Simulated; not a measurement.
Species: Rg I. Configuration: [Rn] 5f14 6d10 7s1 (a chosen configuration; the ground configuration is not known).

Method: scalar-relativistic Kohn-Sham, PBEsol, spin-unpolarised, spherical densities, point nucleus; computed with a radial shooting solver on a logarithmic mesh with Libxc functionals.

Energy parts (Ry):
| part | energy |
|---|---|
| total | -91827.3666 |
| kinetic | 122770.0594 |
| electron-nucleus | -246032.2850 |
| Hartree | 32760.5268 |
| exchange-correlation | -1325.6678 |

Orbitals (lengths in bohr, moments of r in powers of bohr; <r^-3> diverges for s and p1/2; r(90%) holds 90 % of the orbital's charge):
| orbital | occ. | eigenvalue (Ry) | <r^-3> | r(90%) |
|---|---|---|---|---|
| 1s | 2 | -13883.19 | - | 0.0189 |
| 2s | 2 | -2814.194 | - | 0.0659 |
| 2p | 6 | -2110.957 | 111500 | 0.0692 |
| 3s | 2 | -751.2779 | - | 0.161 |
| 3p | 6 | -563.8729 | 29230 | 0.178 |
| 3d | 10 | -451.3451 | 2590 | 0.169 |
| 4s | 2 | -212.9356 | - | 0.332 |
| 4p | 6 | -152.4620 | 8449 | 0.376 |
| 4d | 10 | -109.6473 | 705.1 | 0.397 |
| 4f | 14 | -69.57314 | 165.4 | 0.390 |
| 5s | 2 | -54.34131 | - | 0.646 |
| 5p | 6 | -34.31973 | 2397 | 0.754 |
| 5d | 10 | -18.81562 | 175.6 | 0.868 |
| 6s | 2 | -9.37243 | - | 1.33 |
| 5f | 14 | -4.62851 | 29.27 | 1.10 |
| 6p | 6 | -4.12360 | 459.8 | 1.71 |
| 7s | 1 | -0.62716 | - | 3.76 |
| 6d | 10 | -0.46809 | 16.77 | 2.88 |

The highest occupied level is 6d at -6.369 eV. Summed over all electrons, <r^2> = 78.06 bohr^2, which gives a Langevin (diamagnetic) susceptibility term of -61.8 x 10^-6 cm^3/mol. The density falls to 0.001 e/bohr^3 at r = 4.34 bohr.

Timing: the calculation behind this needed 0.29 s of wall time on one thread (processor not recorded).
